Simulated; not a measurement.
The numbers below are computed, except where a source is named.
Species: the gallium ion Ga30+. Configuration: 1s0.5 2p0.5 (fractional occupations, a model configuration).

Code: a radial shooting solver on a logarithmic mesh with Libxc functionals. Model: Dirac Kohn-Sham, BLYP, spin-unpolarised, spherical densities, point nucleus; open shells fill j = l - 1/2 first.

Energy parts (eV):
| part | energy |
|---|---|
| total | -8272.194 |
| kinetic | 8503.255 |
| electron-nucleus | -16787.725 |
| Hartree | 138.872 |
| exchange-correlation | -126.596 |

Orbitals (lengths in bohr, moments of r in powers of bohr; <r^-3> diverges for s and p1/2; r(90%) holds 90 % of the orbital's charge):
| orbital | occ. | eigenvalue (eV) | r(90%) | <r^4> | <r^-3> | <r^2> |
|---|---|---|---|---|---|---|
| 1s1/2 | 0.5 | -13114.52 | 0.0846 | 0.00002318 | - | 0.003025 |
| 2s1/2 | 0 | -3229.789 | 0.292 | 0.003026 | - | 0.04282 |
| 2p1/2 | 0.5 | -3214.118 | 0.256 | 0.001775 | - | 0.03060 |
| 2p3/2 | 0 | -3171.983 | 0.260 | 0.001877 | 1247 | 0.03160 |
| 3p1/2 | 0 | -1430.065 | 0.598 | 0.05407 | - | 0.1912 |
| 3p3/2 | 0 | -1418.173 | 0.603 | 0.05594 | 355.7 | 0.1947 |

The highest occupied level is 2p1/2 at -3214.1 eV. The configuration is held as typed, so some empty levels lie below it. The density falls to 0.001 e/bohr^3 at r = 0.53 bohr. Summed over all electrons, <r^2> = 0.01681 bohr^2, which gives a Langevin (diamagnetic) susceptibility term of -0.0133 x 10^-6 cm^3/mol.

Run time: the run behind this took 0.03 s (wall time) on one thread (processor not recorded).
